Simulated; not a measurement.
Results of a calculation; reference values are marked as such.
Species: Rf+. Configuration: [Rn] 5f14 6d1 7s2 (the NIST ground configuration).

Level of theory: scalar-relativistic Kohn-Sham, PBE, spin-unpolarised, spherical densities, point nucleus (a radial shooting solver on a logarithmic mesh with Libxc functionals).

Energy parts (eV):
| part | energy |
|---|---|
| total | -1048307.35 |
| kinetic | 1322773.87 |
| electron-nucleus | -2736014.23 |
| Hartree | 381075.04 |
| exchange-correlation | -16142.03 |

Orbitals (lengths in bohr, moments of r in powers of bohr; r(max) is where P^2 peaks; r(90%) holds 90 % of the orbital's charge):
orbital  occ.  eigenvalue (eV)  r(90%)    r(max)
1s          2        -158325.3  0.0211  0.006308
2s          2        -31118.61  0.0739   0.03932
2p          6        -24416.83  0.0752   0.03521
3s          2        -8158.318   0.180    0.1126
3p          6        -6350.593   0.194    0.1191
3d         10        -5096.822   0.184   0.09804
4s          2        -2229.573   0.373    0.2497
4p          6        -1643.685   0.414    0.2740
4d         10        -1165.771   0.437    0.2764
4f         14        -695.1619   0.436    0.2350
5s          2        -534.5554   0.738    0.5041
5p          6        -344.7565   0.851    0.5696
5d         10        -177.8241   0.997    0.6318
5f         14         -25.8585    1.48    0.7415
6s          2         -86.0852    1.61     1.043
6p          6         -41.6866    2.10     1.281
6d          1          -9.3625    3.82     1.879
7s          2         -12.5090    4.37     2.642

The highest occupied level is 6d at -9.362 eV. The density falls to 0.001 e/bohr^3 at r = 4.55 bohr.

The calculation behind this needed 0.24 s of wall time on one thread (processor not recorded).
